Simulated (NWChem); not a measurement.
```tsv
	SMILES	formula	geometry optimised at
A	[MgH][SeH]	MgH2Se	PBE0/def2-SVP
B	[OH][Ga]([Cl])[Cl]	GaHOCl2	B3LYP/6-31G* (spherical d)
C	[NH2][Ga]([OH])[Cl]	GaNH3OCl	PBE0/def2-SVP
D	[OH][Sn][SiH3]	SnSiH4O, singlet	PBE0/def2-SVP
```

Question: Rank by vertical ionisation energy (ΔSCF), lowest first, as NWChem gives it at PBE0/def2-SVP; def2 core potentials past Kr. Flexible species stand in one conformer each, which need not be the lowest.

Answer: D (8.32 eV), A (9.07 eV), C (9.89 eV), B (11.54 eV)
